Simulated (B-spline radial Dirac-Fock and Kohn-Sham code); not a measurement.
## X-ray lines that fill the K vacancy in Bk⁵⁺

System: the Bk⁵⁺ ion in the configuration [Rn] 5f6.

Model: independent-particle radiative and Coulomb Auger rates from relativistic LDA hole-state orbitals, with Dirac-Fock energies. Program: a radial B-spline solver.

```
line  multipole  energy (eV)  rate (s⁻¹)  share (%)
K-L1         M1     106281.9    2.93e+14      0.172
K-L2         E1     107178.0    5.15e+16       30.2
K-L3         E1     112113.8    8.04e+16       47.1
K-M1         M1     124993.3    9.47e+13     0.0555
K-M2         E1     125399.8    9.24e+15       5.42
K-M3         E1     126562.2    1.84e+16       10.8
K-M4         E2     127192.2    3.67e+14      0.215
K-M5         E2     127417.9    4.06e+14      0.238
K-N1         M1     129792.5    2.82e+13     0.0166
K-N2         E1     129979.3    2.35e+15       1.38
K-N3         E1     130293.2    4.90e+15       2.87
K-N4         E2     130588.2    1.12e+14     0.0659
K-N5         E2     130644.8    1.25e+14     0.0732
K-O2         E1     131221.2    5.99e+14      0.351
K-O3         E1     131299.4    1.25e+15      0.734
K-O4         E2     131416.3    2.57e+13     0.0151
K-O5         E2     131428.2    2.84e+13     0.0166
K-P2         E1     131526.4    1.22e+14     0.0714
K-P3         E1     131542.1    2.47e+14      0.145
```

The listed lines hold 100.0 % of the radiative rate. The radiative width is 112 eV in the length form and 115 eV in the velocity form; the two differ because the transition energies are not eigenvalue differences of the potential that gave the orbitals. Kα2/Kα1 is 0.641 and Kβ/Kα is 0.291.

Values without a named source are computed, but for edge energies of neutral atoms, which are taken from tables.
